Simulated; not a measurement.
Species: Mt. Configuration: [Rn] 5f14 6d7 7s2 (a chosen configuration; the ground configuration is not known).

All-electron calculation, Dirac Kohn-Sham, BLYP, spin-unpolarised, spherical densities, finite nucleus; open shells fill j = l - 1/2 first; Fermi nuclear charge, rms radius 6.02 fm (estimated from 0.836 A^(1/3) + 0.57 fm). Program: a radial shooting solver on a logarithmic mesh with Libxc functionals.

Energy parts (Ry):
| part | energy |
|---|---|
| total | -87904.1320 |
| kinetic | 121797.0977 |
| electron-nucleus | -240034.7826 |
| Hartree | 31667.0461 |
| exchange-correlation | -1333.4931 |

Orbitals (lengths in bohr, moments of r in powers of bohr; r(max) is where P^2 peaks; r(90%) holds 90 % of the orbital's charge):
| orbital | occ. | eigenvalue (Ry) | r(90%) | <r^4> | r(max) | small-component weight |
|---|---|---|---|---|---|---|
| 1s1/2 | 2 | -13067.59 | 0.0196 | 7.435e-08 | 0.005677 | 1.92e-01 |
| 2s1/2 | 2 | -2619.408 | 0.0684 | 9.091e-06 | 0.03651 | 4.71e-02 |
| 2p1/2 | 2 | -2549.416 | 0.0579 | 4.807e-06 | 0.02424 | 4.76e-02 |
| 2p3/2 | 4 | -1866.034 | 0.0751 | 0.00001328 | 0.03572 | 3.67e-02 |
| 3s1/2 | 2 | -695.8025 | 0.167 | 0.0003261 | 0.1047 | 1.65e-02 |
| 3p1/2 | 2 | -661.6911 | 0.159 | 0.0002645 | 0.09545 | 1.66e-02 |
| 3p3/2 | 4 | -497.5375 | 0.190 | 0.0005502 | 0.1178 | 1.33e-02 |
| 3d3/2 | 4 | -443.8286 | 0.168 | 0.0003330 | 0.08922 | 1.32e-02 |
| 3d5/2 | 6 | -414.8057 | 0.177 | 0.0004025 | 0.09476 | 1.25e-02 |
| 4s1/2 | 2 | -195.0787 | 0.345 | 0.006168 | 0.2319 | 6.37e-03 |
| 4p1/2 | 2 | -178.5249 | 0.343 | 0.005975 | 0.2262 | 6.30e-03 |
| 4p3/2 | 4 | -132.2943 | 0.402 | 0.01126 | 0.2673 | 5.04e-03 |
| 4d3/2 | 4 | -106.4047 | 0.399 | 0.01078 | 0.2533 | 4.81e-03 |
| 4d5/2 | 6 | -98.72074 | 0.415 | 0.01260 | 0.2641 | 4.55e-03 |
| 4f5/2 | 6 | -64.67857 | 0.399 | 0.01060 | 0.2168 | 4.20e-03 |
| 4f7/2 | 8 | -62.44478 | 0.406 | 0.01139 | 0.2214 | 4.09e-03 |
| 5s1/2 | 2 | -48.75212 | 0.675 | 0.09194 | 0.4640 | 2.37e-03 |
| 5p1/2 | 2 | -41.47795 | 0.693 | 0.1015 | 0.4691 | 2.26e-03 |
| 5p3/2 | 4 | -28.55275 | 0.812 | 0.1919 | 0.5476 | 1.75e-03 |
| 5d3/2 | 4 | -17.93277 | 0.882 | 0.2638 | 0.5689 | 1.52e-03 |
| 5d5/2 | 6 | -16.07529 | 0.920 | 0.3127 | 0.5917 | 1.41e-03 |
| 6s1/2 | 2 | -8.11443 | 1.42 | 1.780 | 0.9349 | 6.59e-04 |
| 6p1/2 | 2 | -5.62786 | 1.54 | 2.499 | 0.9883 | 5.65e-04 |
| 5f5/2 | 6 | -3.76500 | 1.17 | 0.8362 | 0.6493 | 9.68e-04 |
| 5f7/2 | 8 | -3.40392 | 1.20 | 0.9353 | 0.6626 | 9.26e-04 |
| 6p3/2 | 4 | -3.17411 | 1.91 | 5.888 | 1.190 | 3.76e-04 |
| 7s1/2 | 2 | -0.57903 | 4.03 | 114.4 | 2.288 | 8.43e-05 |
| 6d3/2 | 4 | -0.50768 | 2.94 | 34.97 | 1.488 | 1.83e-04 |
| 6d5/2 | 3 | -0.34814 | 3.30 | 56.46 | 1.591 | 1.52e-04 |
| 7p1/2 | 0 | -0.17649 | 5.78 | 495.7 | 2.872 | 4.20e-05 |

The highest occupied level is 6d5/2 at -4.737 eV. The electron density at the nucleus is 2.675e+07 e/bohr^3. Summed over all electrons, <r^2> = 82.56 bohr^2, which gives a Langevin (diamagnetic) susceptibility term of -65.4 x 10^-6 cm^3/mol.

Time and hardware: the calculation behind this took 0.22 s (wall time) on one thread (processor not recorded).
